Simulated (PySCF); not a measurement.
Cl$_{2}$Hg, triplet, at a GFN2-xTB geometry (such geometries of metal compounds can be far from the true shape) (a higher spin typed on purpose: for a closed-shell molecule this is an excited state) (core potentials on Hg).

Here is a job for PySCF.
```python
from pyscf import gto, scf, dft

mol = gto.M(
    atom='''
Hg   -0.522623    0.061859   -0.510251
Cl    2.162806    0.084353    0.272731
Cl    0.296596   -0.375452    2.128448
''',
    basis='def2-svp',
    ecp={'Hg': 'def2-svp'},
    charge=0,
    spin=2,
    verbose=4,
)

mf = dft.UKS(mol)
mf.xc = 'pbe0'
mf.grids.atom_grid = (99, 590)
mf.grids.prune = None
mf.kernel()
```

Give the number of basis functions at the level PBE0/def2-SVP (PySCF).

68

Give the HOMO energy at the level PBE0/def2-SVP.

-7.76 eV

Give the total energy at the level PBE0/def2-SVP.

-1073.2452 Eh

These values belong to the state on which the SCF converged, which isn't shown to be the lowest.
